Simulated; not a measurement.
BeMe(CF3) (C₂H₃BeF₃). The state is a singlet with charge 0. Geometry relaxed at PBE0-D4/def2-SVP.

```csv
atom,x (Å),y (Å),z (Å)
Be1,-0.0239,0.0346,0.0560
C2,-0.5861,0.6018,1.5145
H3,-1.2484,1.4777,1.3941
H4,0.2354,0.9129,2.1841
H5,-1.1672,-0.1645,2.0582
C6,0.5650,-0.5759,-1.4630
F7,-0.4268,-1.0207,-2.2649
F8,1.4127,-1.6162,-1.3011
F9,1.2393,0.3503,-2.1779
```

Problem. Estimate the harmonic wavenumbers at RKS PBE0-D4/def2-SVP (unscaled). Is this a minimum?

Solution. 27, 100, 101, 316, 317, 373, 519, 520, 674, 675, 720, 1036, 1126, 1129, 1225, 1330, 1408, 1408, 3034, 3129, 3130 cm⁻¹. Yes, no mode is imaginary beyond noise. Zero-point energy 133.4 kJ/mol. Hardware: 4 threads of Arm Neoverse V2 on a shared host. Wall time 35 s.
